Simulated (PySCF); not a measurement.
Stepwise substitution at one centre (In N(CH3)2-SH). Isolated molecules, 0 K electronic values unless said otherwise. One relaxed conformer stands for each flexible species; it need not be the lowest. Strings in code marks are SMILES.

All values below come from PBE-D3(BJ)/def2-TZVP // PBE0-D3(BJ)/def2-SVP in PySCF. Excitations are Tamm–Dancoff values on a coarser integration grid. The basis has no diffuse functions, so Rydberg states are missing or too high.

```csv
species,S1 oscillator strength,brightest of the four lowest singlets (TDA) (eV),T1 excitation (TDA) (eV)
0 of 3 N(CH3)2 replaced by SH (`C[N](C)[In]([N](C)C)[N](C)C`),0.008,…,2.62
1 of 3 N(CH3)2 replaced by SH,0.002,3.96,2.50
2 of 3 N(CH3)2 replaced by SH,0.003,…,2.55
3 of 3 N(CH3)2 replaced by SH (`[SH][In]([SH])[SH]`),0.000,–,3.50
```

Some entries are withheld; supply them.


- 0 of 3 N(CH3)2 replaced by SH (`C[N](C)[In]([N](C)C)[N](C)C`), brightest of the four lowest singlets (TDA) (eV): 3.88
- 2 of 3 N(CH3)2 replaced by SH, brightest of the four lowest singlets (TDA) (eV): 4.16
